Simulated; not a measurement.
Reaction (redistribution): `O[SiH](Br)O[SiH3]` + `C[NH][SnH2][O]C` → `CO[SiH](Br)O[SiH3]` + `C[NH][SnH2][OH]`

Gas-phase electronic energies from the program, PBE0-D4/def2-TZVP geometries. CBS: MP2 limit from def2 TZ/QZ plus the TZ coupled-cluster correction, frozen cores. Elements past krypton have def2 core potentials. For Br, Sn outer-core shells are correlated without core-valence functions, which leaves a few kJ/mol of doubt a bond. Scalar relativity is left out up to krypton. Each species was taken in one conformer, which may not be the lowest.

| species | MP2/def2-QZVPP energy (Eh) |
| --- | --- |
| `O[SiH](Br)O[SiH3]` | -3304.66752 |
| `C[NH][SnH2][O]C` | -425.12749 |
| `CO[SiH](Br)O[SiH3]` | -3343.87998 |
| `C[NH][SnH2][OH]` | -385.91677 |

Q: Work out ΔE.

A: ΔE = (-3343.87998) + (-385.91677) − (-3304.66752) − (-425.12749) = -0.00174 Eh = -4.6 kJ/mol. CCSD(T)/CBS gives -3.8 kJ/mol.

Largest T1 diagnostic among the species: 0.013.

Wall-clock time of a run on species here: PBE0-D4/def2-TZVP vibrational analysis, 3 min. It ran on 4 threads of AMD EPYC 7B13. Shared host; development build.
